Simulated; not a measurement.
Calculated with an electronic-structure code (gas phase, PBE0-D4/def2-TZVP geometries, no zero-point term in ΔE). CBS: MP2 limit from def2 TZ/QZ plus the TZ coupled-cluster correction, frozen cores. This one scheme is used for every species. Functionals use def2-TZVPP. B3LYP here is the variant with VWN-RPA as its local correlation; programs differ in this. Each species was taken in one conformer, which may not be the lowest.

Consider the ligand exchange at a B–N bond: `CBN` + `O=C(O)O` → `CBOC(=O)O` + NH₃.

`CBN`:

Cartesian coordinates in Å:
```
C 0.990 0.307 0.556
B -0.411 0.393 -0.143
N -1.048 -0.732 -0.658
H 0.929 0.688 1.581
H 1.711 0.955 0.045
H 1.412 -0.701 0.595
H -0.984 1.444 -0.255
H -1.946 -0.698 -1.108
H -0.653 -1.657 -0.614
```

`O=C(O)O`:

Cartesian coordinates in Å:
```
O 0.441 0.736 1.000
C 0.039 0.066 0.089
O -0.597 -1.097 0.205
O 0.158 0.364 -1.202
H -0.662 -1.277 1.151
H 0.622 1.209 -1.243
```

`CBOC(=O)O`:

Z-matrix (Å, degrees):
```
C
B 1 1.550
H 1 1.096 2 109.9
H 1 1.096 2 109.4 3 114.8
H 1 1.091 2 114.1 3 -122.9
O 2 1.381 1 117.8 3 122.6
H 2 1.194 1 123.9 3 -56.1
C 6 1.344 2 122.2 1 173.6
O 8 1.194 6 126.6 2 -22.8
O 8 1.332 6 108.1 2 158.8
H 10 0.965 8 106.4 6 178.1
```

NH₃:

Z-matrix (Å, degrees):
```
N
H 1 1.013
H 1 1.013 2 107.1
H 1 1.013 2 107.1 3 -114.5
```

```csv
level,ΔE (kJ/mol)
r2SCAN-D4,26.5
B3LYP-D4,24.6
PBE,32.3
B3LYP,26.6
SCS-MP2/def2-TZVPP,22.8
MP2/def2-QZVPP,23.5
HF/CBS(def2),16.7
CCSD/CBS(def2),21.4
```

(1) What does CCSD(T)/CBS give? (Best estimate.)

Largest T1 diagnostic among the species: 0.014.

## Answers

(1) The calculation gave: +21.5 kJ/mol. The listed levels differ from it by 5.0, 3.1, 10.8, 5.1, 1.3, 2.0, -4.8, -0.1 kJ/mol.

In def2-TZVPP, CCSD(T) changes the Hartree–Fock value by +4.4 kJ/mol (the triples alone add +0.1 kJ/mol) and MP2 changes it by +6.4 kJ/mol.

CCSD(T)/CBS has its own doubt, a few kJ/mol and more with outer-core shells, so smaller differences from it don't rank the levels.

Wall-clock times of runs on species here (4 to 11 atoms): PBE0-D4/def2-TZVPP single point (4 runs), 0.46 to 2.6 s each on 2 to 4 threads; B3LYP-D4/def2-TZVPP single point (4 runs), 0.83 to 4 s each on 2 to 4 threads; CCSD(T)/def2-QZVPP single point, 10 s on 2 threads; PBE0-D4/def2-TZVP relaxation (4 runs), 2.4 to 35 s each on 2 to 4 threads; CCSD(T)/def2-TZVPP single point (4 runs), 1.6 s to 3.3 min each on 2 to 4 threads; PBE0-D4/def2-TZVP vibrational analysis (3 runs), 7.5 to 65 s each on 2 threads. They ran on various AMD EPYC and Arm Neoverse processors (where recorded). Some hosts were shared with other jobs. The program was a development build.
